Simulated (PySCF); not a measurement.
## Two-component Hartree-Fock for Ac⁶⁷⁺ (actinium, charge +67)

Start: [Ar] 3d4; 3d3/2 filled at m_j = -3/2, -1/2, +1/2, +3/2. Calculated with PySCF 2.14 in an even-tempered Gaussian basis (15 s from 23 bohr⁻², ratio 2.8; 13 p from 30 bohr⁻², ratio 2.8; 8 d from 30 bohr⁻², ratio 2.8; 3 f from 98 bohr⁻², ratio 3): generalised Hartree-Fock with the X2C-1e Hamiltonian and a Gaussian nucleus; one run each with spin-orbit coupling (SO) switched off, then screened by Boettger's factors.

```tsv
spinor shell	electrons	ε, spin-free (eV)	ε, screened SO (eV)	weight of nominal j (screened SO)	rms radius, screened SO (bohr)
1s1/2	2	-112509.6	-112433.8	1.000	0.0161
2s1/2	2	-24953.4	-24923.4	1.000	0.0646
2p1/2	2	-21802.6	-24218.0	1.000	0.0543
2p3/2	4	-21802.6	-20901.3	1.000	0.0631
3s1/2	2	-9486.2	-9476.4	1.000	0.160
3p1/2	2	-8566.1	-9203.1	1.000	0.151
3p3/2	4	-8566.1	-8320.7	1.000	0.168
3d3/2	4	-7872.7	-7959.4	1.000	0.142
```

| quantity | spin-free | screened SO |
| --- | --- | --- |
| E (hartree) | -20882.00717 | -20960.53345 |
| M_J | 0 | 0 |
| ⟨J²⟩ | 4.000 | 0.000 |
| ⟨L²⟩ | 6.000 | 2.536 |
| ⟨S²⟩ | 6.000 | 2.536 |

Breit and QED terms are absent; they matter most for the inner s and p1/2 levels.

Densities and radii are taken from the X2C orbitals without a picture-change correction, which distorts them close to the nucleus.

Without spin-orbit coupling the j labels of p, d and f shells carry no meaning; the spin-free column gives the mean over the occupied spinors of each nl shell, and its ⟨J²⟩ belongs to a mixture of degenerate components.

Run times: of two timed runs behind this, the shorter took 6.5 s of wall time and the longer 15 s, on one thread of Arm Neoverse N1. The hosts were shared, so the times are rough. Work shared with other runs, such as the integrals, isn't counted.
